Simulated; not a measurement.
Ionisation ladder of scandium, from Sc to Sc12+. Each ion is in the ground configuration listed by NIST, and IE = E(next ion) - E(this ion). All-electron calculation, Dirac Kohn-Sham, LDA (Slater exchange, Perdew-Wang correlation), spin-unpolarised, spherical densities, point nucleus; open shells fill j = l - 1/2 first. Program: a radial shooting solver on a logarithmic mesh with Libxc functionals.

| species | configuration | IE, Delta-SCF (eV) | -e(HOMO) (eV) | HOMO | IE, NIST (eV) | kind | error (eV) |
|---|---|---|---|---|---|---|---|
| Sc | [Ar] 3d1 4s2 | 7.059 | 3.439 | 3d3/2 | 6.561 | exp. | +0.498 |
| Sc+ | [Ar] 3d1 4s1 | 12.953 | 9.951 | 4s1/2 | 12.800 | exp. | +0.153 |
| Sc2+ | [Ar] 3d1 | 25.115 | 18.145 | 3d3/2 | 24.757 | exp. | +0.358 |
| Sc3+ | [Ar] | 73.724 | 64.447 | 3p3/2 | 73.489 | exp. | +0.235 |
| Sc4+ | [Ne] 3s2 3p5 | 93.004 | 83.187 | 3p3/2 | 91.95 | semi-emp. | +1.054 |
| Sc5+ | [Ne] 3s2 3p4 | 113.31 | 102.99 | 3p3/2 | 110.68 | semi-emp. | +2.6 |
| Sc6+ | [Ne] 3s2 3p3 | 134.55 | 123.78 | 3p3/2 | 138.0 | semi-emp. | -3.4 |
| Sc7+ | [Ne] 3s2 3p2 | 157.43 | 146.20 | 3p1/2 | 158.1 | semi-emp. | -0.7 |
| Sc8+ | [Ne] 3s2 3p1 | 180.36 | 168.78 | 3p1/2 | 180.0 | exp. | +0.3 |
| Sc9+ | [Ne] 3s2 | 226.59 | 214.79 | 3s1/2 | 225.18 | semi-emp. | +1.4 |
| Sc10+ | [Ne] 3s1 | 249.55 | 238.34 | 3s1/2 | 249.80 | semi-emp. | -0.2 |
| Sc11+ | [Ne] | 687.15 | 650.69 | 2p3/2 | 687.4 | exp. | -0.2 |
| Sc12+ | [He] 2s2 2p5 | 761.87 | 724.07 | 2p3/2 | 758 | semi-emp. | +4.2 |

Reference values: NIST Atomic Spectra Database (exp. = measured, semi-emp. = semi-empirical, theory = theoretical value adopted there). Errors are taken from the NIST values before rounding. The ionisation energy per charge of the ion left behind rises most, in proportion, at Sc11+ ([Ne]), from 22.687 to 57.263 eV. Against the entries that are not theoretical the mean signed error is +1.0 % and the largest +7.6 %. Spin polarisation and multiplet splitting are left out, so open shells lie too high by an amount that depends on their filling.

Beside tabulated values, note that spin-unpolarised runs miss the spin-polarisation part of the exchange energy of open shells.

Time and hardware: 14 timed runs behind this took 0.04 to 3.3 s of wall time each (median 0.06 s), on one thread (processor not recorded).
